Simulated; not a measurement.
Reactions of FH7N2Si2, SMILES `N[SiH2][SiH](N)F`.

Calculated with an electronic-structure code (gas phase, PBE0-D4/def2-TZVP geometries, no zero-point term in ΔE). CCSD(T)/CBS adds triple-zeta CCSD(T) − MP2 to the extrapolated MP2 energy (def2 sets, frozen cores). This one scheme is used for every species. Functionals use def2-TZVPP. For Br outer-core shells are correlated without core-valence functions, which leaves a few kJ/mol of doubt a bond. Scalar relativity is left out up to krypton. Each species was taken in one conformer, which may not be the lowest.

```csv
reaction,PBE0-D4 (kJ/mol),PBE-D4 (kJ/mol),CCSD/CBS(def2) (kJ/mol),HF/CBS(def2) (kJ/mol)
`N[SiH2][SiH](N)F` + `ClC(Br)Br` → `N[SiH2][SiH](N)Cl` + `FC(Br)Br`,26,25,42,31
`N[SiH2][SiH](N)F` → `N[SiH](N)F` + `[SiH2]`,212,210,185,162
`N[SiH2][SiH](N)F` + `CCC(C)Br` → `C[Si@H](N)[Si@@H](N)F` + `CCCBr`,-36,-36,-33,-36
`N[SiH2][SiH](N)F` + `F[SiH2][CH2][AlH2]` → `N[Si@H](F)[Si@@H](N)F` + `[AlH2][CH2][SiH3]`,-13,-15,-11,-10
`N[SiH2][SiH](N)F` + BH₃ → `B[SiH](F)[SiH2]N` + NH₃,73,64,87,101
`N[SiH2][SiH](N)F` + `F[SiH2][SiH2]Cl` → `N[SiH2][SiH2]Cl` + `N[SiH](F)[SiH2]F`,-2,-2,-2,-3
```

(1) Give the CCSD(T)/CBS values in the same order. (Estimate.)

Largest T1 diagnostic: 0.014, for `[SiH2]`.

Results:

(1) Computed: 42, 190, -32, -11, 85, -2 kJ/mol.

Wall-clock times of runs on species here: PBE0-D4/def2-TZVP vibrational analysis (12 runs), 0.9 s to 3.3 min each. They ran on 2 to 4 threads of various AMD EPYC, Arm Neoverse and Intel Xeon processors (where recorded), plus one NVIDIA H100 GPU for one of the runs. Some shared hosts and GPUs; development build.
